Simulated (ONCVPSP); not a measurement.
**Pseudopotential generation for einsteinium (Es): ONCV, PBE, non-relativistic.**

Input for ONCVPSP 4.0.1:

```
# ATOM AND REFERENCE CONFIGURATION
# atsym  z   nc   nv     iexc    psfile
  Es 99.00   15    1        4      upf
#
#   n    l    f
    1    0    2.00
    2    0    2.00
    2    1    6.00
    3    0    2.00
    3    1    6.00
    3    2   10.00
    4    0    2.00
    4    1    6.00
    4    2   10.00
    4    3   14.00
    5    0    2.00
    5    1    6.00
    5    2   10.00
    6    0    2.00
    6    1    6.00
    5    3   11.00
#
# PSEUDOPOTENTIAL AND OPTIMIZATION
# lmax
    3
#
#   l,   rc,      ep,       ncon, nbas, qcut
    0    2.00    0.06    4    7    3.10
    1    2.30    0.10    4    7    3.10
    2    1.10    0.44    3    6    9.40
    3    1.30    0.00    4    8   10.80
#
# LOCAL POTENTIAL
# lloc, lpopt,  rc(5),   dvloc0
    4    5    0.90    4.00
#
# VANDERBILT-KLEINMAN-BYLANDER PROJECTORs
# l, nproj, debl
    0    2    3.60
    1    3    1.40
    2    2    3.80
    3    2    0.90
#
# MODEL CORE CHARGE
# icmod, fcfact, rcfact
    3    5.00    1.05
#
# LOG DERIVATIVE ANALYSIS
# epsh1, epsh2, depsh
   -2.00    5.00    0.02
#
# OUTPUT GRID
# rlmax, drl
    6.00    0.01
#
# TEST CONFIGURATIONS
# ncnf
    4
# nvcnf
#   n    l    f
    2
    5    3   11.00
    7    0    2.00
#
    2
    5    3   11.00
    7    0    1.00
#
    1
    5    3   10.00
#
    3
    5    3   11.00
    6    2    0.50
    7    0    1.50
#
```

Command:

```bash
oncvpspnr.x < Es.dat > Es.out
```

Resulting log (shortened: citation, most of the input echo, consistency checks and plot data are left out):

```
[... start of the log left out ...]
    4    0    2.00    -5.1393077E+01
    4    1    6.00    -4.6033853E+01
    4    2   10.00    -3.6003343E+01
    4    3   14.00    -2.1991444E+01
    5    0    2.00    -1.1486821E+01
    5    1    6.00    -9.3135488E+00
    5    2   10.00    -5.4605647E+00
    6    0    2.00    -1.8854452E+00
    6    1    6.00    -1.2999045E+00
    5    3   11.00    -9.5088796E-01

Reference configufation results
  iterations    24
  all-electron total energy (Ha)   -3.05491352D+04

Begin loop to  construct optimized pseudo wave functions
and semi-local pseudopoentials for all angular momenta

   Wellstate for l =  0  n =  8
     eigenvalue =   0.0600
     asymptotic potential =   0.5600
     half-point radius =  6.4341

   Wellstate for l =  0  n =  9
     eigenvalue =   3.6600
     asymptotic potential =   4.1600
     half-point radius =  3.3140

Calculating optimized projector #   1

 for l=   0

    Fraction of norm inside rc  0.044006
    Optimizing pswf for qcut=   3.09 a_B^-1,  ecut=   4.78 Ha

optimize: ERROR ps0norm > uunorm, code will stop
```

oncvpspnr.x prints “scalar-relativistic version” in its banner although the run is non-relativistic.

The run stopped because the continuity conditions at rc already need more norm inside rc than the all-electron wave has, so norm conservation cannot be met.

The run took about 0.47 s on one core of a shared server CPU.
